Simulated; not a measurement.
Two isomers of C3H7NSe: A = `C=CC(N)[SeH]`, B = `CC[Se]C=N`.

Calculated with an electronic-structure code (gas phase, PBE0-D4/def2-TZVP geometries, no zero-point term in ΔE). CCSD(T)/CBS adds triple-zeta CCSD(T) − MP2 to the extrapolated MP2 energy (def2 sets, frozen cores). Functionals use def2-TZVPP. B3LYP here is the variant with VWN-RPA as its local correlation; programs differ in this. For Se outer-core shells are correlated without core-valence functions, which leaves a few kJ/mol of doubt a bond. Scalar relativity is left out up to krypton. Each species was taken in one conformer, which may not be the lowest.

Problem. Which isomer does CCSD(T)/CBS put lower? Give the gap. (Best estimate.)

Solution. Computed: B, by 6.4 kcal/mol.

Problem. Give E(B) − E(A) in kcal/mol with B3LYP, CCSD(T)/def2-TZVPP, B3LYP-D4, PBE-D4, CCSD/def2-TZVPP, B2PLYP, PBE0-D4. (Estimate.)

Solution. The calculation gave: B3LYP -8.7, CCSD(T)/def2-TZVPP -7.3, B3LYP-D4 -8.1, PBE-D4 -9.9, CCSD/def2-TZVPP -6.6, B2PLYP -8.4, PBE0-D4 -7.8. None reverses the order clearly.

Largest T1 diagnostic: 0.012.

In def2-TZVPP, CCSD(T) changes the Hartree–Fock value by −1.8 kcal/mol (the triples alone add −0.7 kcal/mol) and MP2 changes it by −2.1 kcal/mol. From PBE to PBE0 (25 % exact exchange), in def2-TZVPP and without D4, E(B) − E(A) moves by +2.2 kcal/mol.

Wall times of runs on species here (12 atoms): PBE-D4/def2-TZVPP single point (2 runs), 1.2 to 2.5 s each; PBE0-D4/def2-TZVPP single point (2 runs), 1.4 to 3.1 s each; PBE0-D4/def2-TZVP relaxation (2 runs), 19 to 30 s each; CCSD(T)/def2-TZVPP single point (2 runs), 1.8 to 4.8 min each. They ran on 4 threads of AMD EPYC 9B45 or Arm Neoverse V2. The hosts were shared with other jobs. The program was a development build.
